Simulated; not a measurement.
Values are calculated unless marked as measured or tabulated.
The dysprosium ion Dy2+, 64 electrons, occupied as [Xe] 4f10. Level of theory: scalar-relativistic Kohn-Sham, PBEsol, spin-polarised, spherical densities, point nucleus; open shells are filled with parallel spins first (spin-orbit coupling, left out, can overturn this in heavy ions) (a radial shooting solver on a logarithmic mesh with Libxc functionals).

Local quantities along the radius. ELF = 1/(1 + alpha^2) is the electron localisation function; alpha = (tau - tau_W)/tau_unif compares the Pauli kinetic energy density with that of the uniform gas (summed over spins); -r V(r) is the screened charge that the Kohn-Sham potential of spin up presents (atomic units); 4 pi r^2 rho is in e/bohr. tau is taken from the large components.

r (bohr)     ELF    alpha  -r V(r)  4 pi r^2 rho
0.0007631  0.999  0.02345    65.75         3.017
0.001034   0.999  0.02382    65.64         4.958
0.001402   0.999  0.02488    65.49         8.043
0.0019     0.999  0.02692    65.30         12.82
0.002575   0.999  0.03045    65.03         19.97
0.003489   0.999  0.03644    64.68         30.12
0.004729   0.998  0.04683    64.20         43.52
0.006409   0.996  0.06592    63.57         59.38
0.008616   0.990   0.1027    62.76         74.70
0.01168    0.967   0.1859    61.68         85.89
0.01583    0.869   0.3885    60.30         88.15
0.02145    0.578   0.8543    58.54         82.23
0.02907    0.336    1.406    56.34         78.36
0.0394     0.430    1.151    53.66         89.64
0.05339    0.688   0.6730    50.43         111.4
0.07236    0.720   0.6235    46.59         116.0
0.09807    0.441    1.125    42.15         95.88
0.1329     0.389    1.252    37.23         91.21
0.1801     0.698   0.6584    31.99         104.8
0.2441     0.643   0.7453    26.59         80.29
0.3309     0.233    1.812    21.21         46.98
0.4484     0.599   0.8179    16.14         53.16
0.6077     0.693   0.6654    11.56         47.20
0.8236     0.400    1.226    8.014         24.39
1.107      0.385    1.264    5.630         13.90
1.501      0.604   0.8093    4.060         8.574
2.034      0.472    1.057    3.141         3.317
2.756      0.100    2.994    2.596        0.6556
3.736      0.003    17.43    2.385       0.06374
5.063      0.000    160.6    2.186      0.003216

On this mesh the ELF has minima near r = 0.029, 0.11, 0.33, 0.96 bohr, which separate the shells, and maxima near 0.062 (0.74), 0.21 (0.74), 0.52 (0.72), 1.5 (0.60).

Self-consistent cycle (total energy in hartree, residual of the potential): 1: -12140.80425, 1e+01; 2: -12150.88403, 5e+00; 3: -12152.47739, 1e+00; 4: -12152.03679, 2e+00; 5: -12152.68612, 1e-01; 6: -12152.69085, 1e-01; 7: -12152.69342, 5e-02; 8: -12152.69401, 2e-02; 9: -12152.69407, 1e-03; 10: -12152.69407, 3e-04; 11: -12152.69407, 3e-06; 12: -12152.69407, 8e-06; 13: -12152.69407, 1e-07; 14: -12152.69407, 3e-08; 15: -12152.69407, 3e-09.

Run time: the calculation behind this took 0.43 s of wall time on one thread (processor not recorded).
